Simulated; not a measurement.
Harmonic frequencies (cm⁻¹) at PBE0-D4/def2-TZVP from the program: 86, 123, 127, 262, 303, 607, 631, 854, 3877.

Each molecule was computed in one conformer, which needn't be the lowest.

Problem. Which molecule is it?
A. `[Cl][InH2]`
B. `[F][InH][SeH]`
C. `[OH][In]([F])[Br]`
D. `[F][InH][Cl]`

Solution. C.

Wall times of runs on species here: PBE0-D4/def2-TZVP vibrational analysis (4 runs), 5.5 s to 1.9 min each. They ran on 2 to 4 threads of AMD EPYC 7R13 or Arm Neoverse V1 (where recorded). Some shared hosts; development build.
